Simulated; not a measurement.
C3H5F3O can be A, `OC(F)(CF)CF`, or B, `FCOC(F)CF`.

Isolated molecules relaxed with PBE0-D4/def2-TZVP; ΔE leaves out vibrations. CCSD(T)/CBS adds triple-zeta CCSD(T) − MP2 to the extrapolated MP2 energy (def2 sets, frozen cores). DFT in def2-TZVPP. One conformer a species, not always the lowest.

(1) Which isomer does CCSD(T)/CBS put lower? Give the gap. (Estimate.)

(2) Give E(B) − E(A) in kcal/mol with CCSD/def2-TZVPP, r2SCAN-D4, B2PLYP, MP2/def2-TZVPP, HF/def2-TZVPP, CCSD(T)/def2-SVP, PBE0-D4. (Estimate.)

(3) Does the order hold for the free energy at 298.15 K (harmonic terms from PBE0-D4)? (An estimate is asked.)

Largest T1 diagnostic: 0.012.

Answers

(1) The program gave: A, by 7.0 kcal/mol.

(2) The calculation gave: CCSD/def2-TZVPP 6.2, r2SCAN-D4 6.4, B2PLYP 5.4, MP2/def2-TZVPP 6.9, HF/def2-TZVPP 3.5, CCSD(T)/def2-SVP 6.4, PBE0-D4 6.2. None reverses the order clearly.

(3) The calculation gave: Yes: G(B) − G(A) = +6.8 kcal/mol, for one conformer each. Modes under 60 cm⁻¹, often nearly free rotors, make the harmonic entropy too high.

In def2-TZVPP, CCSD(T) changes the Hartree–Fock value by +2.9 kcal/mol (the triples alone add +0.2 kcal/mol) and MP2 changes it by +3.4 kcal/mol. Leaving LDA and LC-ωPBE aside and taking each functional with its dispersion term where it has one, the values, not all of them listed here, spread over 1.9 kcal/mol, from BLYP-D4 to ωB97M-V. LDA lies +1.8 kcal/mol from PBE without D4.

Wall-clock times of runs on species here (12 atoms): BLYP-D4/def2-TZVPP single point (2 runs), 1.9 to 2.2 s each; r2SCAN-D4/def2-TZVPP single point (2 runs), 4.4 to 4.8 s each; CCSD(T)/def2-SVP single point (2 runs), 15 s each; CCSD(T)/def2-TZVPP single point (2 runs), 8 to 8.4 min each. They ran on 4 threads of Arm Neoverse V2. The hosts were shared, and the program was a development build.
